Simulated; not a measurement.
Reaction (ligand exchange at the Si–C bond): `C[Si]SC` + NH₃ → `CS[Si]N` + CH₄

Gas-phase electronic energies from the program, PBE0-D4/def2-TZVP geometries. CCSD(T)/CBS is the MP2 limit (def2-TZVPP, def2-QZVPP) plus CCSD(T) − MP2 in def2-TZVPP, frozen cores. This one scheme is used for every species. Functionals use def2-TZVPP. B3LYP here is the variant with VWN-RPA as its local correlation; programs differ in this. One conformer a species, not always the lowest.

```json
{"level": "PBE-D4", "ΔE (kJ/mol)": "-100.4"}
{"level": "ωB97M-V", "ΔE (kJ/mol)": "-107.2"}
{"level": "PBE0", "ΔE (kJ/mol)": "-102.6"}
{"level": "B3LYP", "ΔE (kJ/mol)": "-109.3"}
{"level": "HF/def2-TZVPP", "ΔE (kJ/mol)": "-114.1"}
{"level": "SCS-MP2/def2-TZVPP", "ΔE (kJ/mol)": "-108.7"}
{"level": "CCSD(T)/def2-TZVPP", "ΔE (kJ/mol)": "-103.9"}
{"level": "MP2/CBS(def2)", "ΔE (kJ/mol)": "-106.7"}
```

Q: What does CCSD(T)/CBS give? (An estimate is asked.)

A: the program gave: -103.3 kJ/mol. The listed levels differ from it by 2.9, -3.9, 0.7, -6.0, -10.8, -5.4, -0.6, -3.4 kJ/mol.

Largest T1 diagnostic among the species: 0.014.

In def2-TZVPP, CCSD(T) changes the Hartree–Fock value by +10.2 kJ/mol (the triples alone add +1.2 kJ/mol) and MP2 changes it by +6.7 kJ/mol.

CCSD(T)/CBS has its own doubt, a few kJ/mol and more with outer-core shells, so smaller differences from it don't rank the levels.

Wall-clock times of runs on species here (4 to 9 atoms): B97M-V/def2-TZVPP single point (3 runs), 1 to 7 s each on 2 to 4 threads; MP2/def2-QZVPP single point, 13 s on 4 threads. They ran on AMD EPYC 7R13 or Arm Neoverse V1 (where recorded). Some hosts were shared, so the times are rough. The program was a development build.
